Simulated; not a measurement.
Molecule: SnF₃, charge 1, multiplicity 1. SMILES: [F][Sn+]([F])[F]
Geometry: optimised at B3LYP-D3(BJ)/def2-TZVP.

Property: vertical ionisation energy (to the doublet state of charge +2; each state is the SCF solution reached for its spin; the molecule has degenerate orbitals, so one determinant may break the symmetry), in eV. Valence correlation only, unless marked. UHF or UKS for open shells. No spin-orbit coupling. Frozen are the shells of the preceding noble gas and the d and f shells that filled before the atom's block. Past Kr the def2 sets carry scalar-relativistic core potentials. 

```json
[
 {"level": "B3LYP/def2-TZVPD", "program": "unnamed code", "vertical ionisation energy (eV)": "21.39"},
 {"level": "CAM-B3LYP/def2-TZVPD", "program": "unnamed code", "vertical ionisation energy (eV)": "21.88"},
 {"level": "SCS-MP2/def2-SVPD", "program": "unnamed code", "vertical ionisation energy (eV)": "…"}
]
```

Fill in the missing entries.


- SCS-MP2/def2-SVPD, vertical ionisation energy (eV): 22.18
